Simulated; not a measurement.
Program: an electronic-structure code. Geometries: PBE0-D4/def2-TZVP. ΔE: electronic, gas phase. CCSD(T)/CBS adds triple-zeta CCSD(T) − MP2 to the extrapolated MP2 energy (def2 sets, frozen cores). This one scheme is used for every species. One conformer a species, not always the lowest.

`CB[CH2][AlH2]` + `C[SiH2]O` → `CBC[SiH2]O` + `[CH3][AlH2]`  (formal exchange of groups at a B–C bond)

`CB[CH2][AlH2]`:

```xyz
12

C    -1.712   -0.462    0.241
B    -0.641    0.341   -0.571
C     0.770   -0.169   -0.839
Al    1.839    0.442    0.702
H    -1.368   -1.419    0.642
H    -2.126    0.135    1.062
H    -2.569   -0.661   -0.416
H    -0.934    1.449   -0.947
H     0.886   -1.258   -0.793
H     1.284    0.271   -1.698
H     1.808   -0.390    2.052
H     2.764    1.723    0.567
```

`C[SiH2]O`:

```xyz
9

C     0.179    1.159   -0.008
Si   -0.495   -0.577    0.049
O     0.557   -1.687   -0.575
H    -0.565    1.866    0.371
H     0.431    1.447   -1.031
H     1.077    1.261    0.607
H    -1.714   -0.692   -0.788
H    -0.833   -0.917    1.462
H     1.363   -1.861   -0.087
```

`CBC[SiH2]O`:

Cartesian coordinates in Å:
```
C 0.461 1.457 1.628
B -0.106 1.300 0.184
C 0.402 0.236 -0.816
Si -0.556 -1.357 -0.638
O 0.086 -2.403 -1.742
H -0.348 1.402 2.366
H 0.868 2.471 1.741
H 1.240 0.743 1.904
H -1.013 2.018 -0.148
H 1.443 -0.059 -0.643
H 0.263 0.516 -1.866
H -0.420 -1.904 0.742
H -2.007 -1.149 -0.900
H -0.312 -3.271 -1.810
```

`[CH3][AlH2]`:

```xyz
7

C     0.871   -0.043    0.201
Al   -1.022    0.030   -0.262
H     1.515    0.317   -0.605
H     1.061    0.603    1.068
H     1.195   -1.048    0.483
H    -1.562    1.111   -1.295
H    -2.059   -0.971    0.410
```

```
        species  CCSD(T)/CBS(def2) energy (Eh)
`CB[CH2][AlH2]`                     -347.72419
     `C[SiH2]O`                     -405.96945
   `CBC[SiH2]O`                     -470.62859
  `[CH3][AlH2]`                     -283.05813
```

Q: Work out ΔE.

A: ΔE = (-470.62859) + (-283.05813) − (-347.72419) − (-405.96945) = 0.00692 Eh = +18.2 kJ/mol.

Largest T1 diagnostic among the species: 0.011.

Leaving LDA and LC-ωPBE aside and taking each functional with its dispersion term where it has one, the values, not all of them listed here, spread over 3.7 kJ/mol, from B97M-V to PBE-D4. In def2-TZVPP, CCSD(T) changes the Hartree–Fock value by +4.1 kJ/mol (the triples alone add +1.0 kJ/mol) and MP2 changes it by +4.4 kJ/mol.

Wall-clock times of runs on species here (7 to 14 atoms): PBE0-D4/def2-TZVPP single point (4 runs), 1.2 to 4.8 s each; LC-wPBE/def2-TZVPP single point (3 runs), 3.1 to 4 s each; PBE-D4/def2-TZVPP single point (4 runs), 1.3 to 4.2 s each; PBE0-D4/def2-TZVP relaxation (4 runs), 4.3 s to 2.4 min each; CCSD(T)/def2-TZVPP single point (4 runs), 6 s to 5.4 min each; PBE0-D4/def2-TZVP vibrational analysis (4 runs), 36 s to 3 min each. They ran on 2 to 4 threads of AMD EPYC 7B13 or virtual AMD Turin (where recorded). Some hosts were shared with other jobs. The program was a development build.
